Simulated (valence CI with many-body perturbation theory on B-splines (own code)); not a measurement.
**Level structure of Bk LXVII**

Computed by configuration interaction combined with many-body perturbation theory (CI+MBPT): three valence electrons over a frozen Dirac-Fock core [Ar] 3d10, a basis of 11 s, 11 p, 9 d, 7 f, 5 g, 2 h, 1 i functions for each j, with the one-electron correlation potential Σ1 (screened to all orders), the two-electron term Σ2, the three-electron term Σ3, Breit, model QED; selected single and double excitations, second order for the rest (own B-spline code, finite nucleus).

The last digits are not significant, and no measured levels were compared; by estimate large intervals hold to a few tenths of a per cent, small ones and those within an open d or f shell to about a per cent.

Levels 46 to 71 of 71, with energies above the lowest level, (4s^2 4p1/2) J=1/2. "Leading %" is the weight of the configuration and term that name the level; weights of strongly mixed levels are sums over their largest components and can fall short. In the jj column 3d3/2^4 stands for four electrons in 3d with j = 3/2.

```tsv
No.	Configuration	Term	J	E (eV)	Leading %	g	Second component	Leading jj
46	4s 4p 4d	2F°	7/2	1328.0	56	1.240	34 % 4s 4p 4d 4D°	4s 4p3/2 4d5/2 (97 %)
47	4s 4p 4d	2D°	3/2	1329.8	44	1.132	38 % 4s 4p 4d 2P°	4s 4p3/2 4d5/2 (96 %)
48	4p2 4f	2F°	5/2	1331.9	41	0.846	30 % 4p2 4f 4G°	4p1/2^2 4f5/2 (99 %)
49	4s 4p 4d	2F°	7/2	1339.7	65	1.219	27 % 4s 4p 4d 4D°	4s 4p3/2 4d5/2 (99 %)
50	4s 4p 4d	2P°	1/2	1346.1	84	0.731	8 % 4s 4p 4d 4D°	4s 4p3/2 4d5/2 (97 %)
51	4s 4p 4d	2P°	3/2	1351.8	73	1.305	10 % 4s 4p 4d 4P°	4s 4p3/2 4d5/2 (99 %)
52	4s 4p 4d	2D°	5/2	1356.5	61	1.112	23 % 4s 4p 4d 2F°	4s 4p3/2 4d5/2 (97 %)
53	4p2 4f	2F°	7/2	1361.0	37	1.135	17 % 4p2 4f 4F°	4p1/2^2 4f7/2 (99 %)
54	4p2 4d	2F	5/2	1394.6	49	0.951	40 % 4p2 4d 4F	4p1/2 4p3/2 4d3/2 (97 %)
55	4p2 4d	4F	3/2	1398.1	41	0.899	25 % 4p2 4d 4D	4p1/2 4p3/2 4d3/2 (99 %)
56	4p2 4d	4D	1/2	1398.6	81	0.170	16 % 4p2 4d 2P	4p1/2 4p3/2 4d3/2 (99 %)
57	4p2 4d	2G	7/2	1404.8	54	1.016	25 % 4p2 4d 2F	4p1/2 4p3/2 4d3/2 (97 %)
58	4p2 4d	2D	3/2	1423.1	41	1.157	27 % 4p2 4d 2P	4p1/2 4p3/2 4d3/2 (96 %)
59	4p2 4d	2D	5/2	1424.8	36	1.145	18 % 4p2 4d 4F	4p1/2 4p3/2 4d3/2 (94 %)
60	4p2 4d	2P	1/2	1425.7	37	1.700	34 % 4p2 4d 4P	4p1/2 4p3/2 4d3/2 (95 %)
61	4s 4d2	4F	3/2	1480.7	74	0.519	21 % 4s 4d2 2D	4s 4d3/2^2 (96 %)
62	4p2 4d	4D	7/2	1481.7	49	1.304	34 % 4p2 4d 4F	4p1/2 4p3/2 4d5/2 (99 %)
63	4p2 4d	2G	9/2	1486.5	62	1.174	33 % 4p2 4d 4F	4p1/2 4p3/2 4d5/2 (95 %)
64	4s 4d2	4F	5/2	1489.7	35	1.064	24 % 4s 4d2 2D	4s 4d3/2^2 (77 %)
65	4p2 4d	2P	3/2	1491.2	50	1.328	22 % 4p2 4d 4P	4p1/2 4p3/2 4d5/2 (97 %)
66	4p2 4d	2D	5/2	1493.8	30	1.098	21 % 4p2 4d 2F	4p1/2 4p3/2 4d5/2 (79 %)
67	4s 4d2	4P	1/2	1500.0	53	2.173	32 % 4s 4d2 2S	4s 4d3/2^2 (94 %)
68	4p2 4d	4P	5/2	1506.6	42	1.278	29 % 4p2 4d 2D	4p1/2 4p3/2 4d5/2 (96 %)
69	4p2 4d	2F	7/2	1506.8	62	1.126	18 % 4p2 4d 4F	4p1/2 4p3/2 4d5/2 (92 %)
70	4p2 4d	2D	3/2	1512.3	60	0.925	18 % 4p2 4d 2P	4p1/2 4p3/2 4d5/2 (95 %)
71	4p2 4d	2P	1/2	1512.7	53	1.207	38 % 4p2 4d 2S	4p1/2 4p3/2 4d5/2 (95 %)
```

Cost: the calculation behind this took 2.1 min (wall time) on one thread of Arm Neoverse V1. The host was shared with other jobs, which can slow a run.
